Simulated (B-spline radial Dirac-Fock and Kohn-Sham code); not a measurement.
Model: relaxed Dirac-Fock hole states (ΔSCF) with Breit and QED corrections and a finite nucleus. Program: a radial atomic solver. Correlation energy is missing from these numbers.

Q: Identify the element and charge state from the binding energies below (tabulated ground configuration; the least bound level is included).

| level | binding energy (eV) |
| --- | --- |
| 1s | 118013.0 |
| 2s | 26366.9 |
| 2p1/2 | 25610.3 |
| 2p3/2 | 21982.2 |
| 3s | 10059.4 |
| 3p3/2 | 8811.7 |
| 3d | 8297.3 |

A: Pa⁶⁹⁺: Z = 91 with 22 electrons, [Ar] 3d4. The hydrogen-like estimate √(E/Ry) = 93.1 for the K level lies 2.1 above Z (screening lowers it, relativity raises it); the outermost level, at 8297.3 eV, fixes the charge.

Q: Identify the element and charge state from the binding energies below (tabulated ground configuration; the least bound level is included).

```tsv
level	binding energy (eV)
2s	31666.4
2p1/2	30683.1
3d3/2	6712.6
3d5/2	6411.0
4p1/2	3434.5
4d3/2	2644.5
5s	1813.2
```

A: Lr⁴²⁺: Z = 103 with 61 electrons, [Kr] 4d10 4f14 5s1.

Values without a named source are computed, but for edge energies of neutral atoms, which are taken from tables.
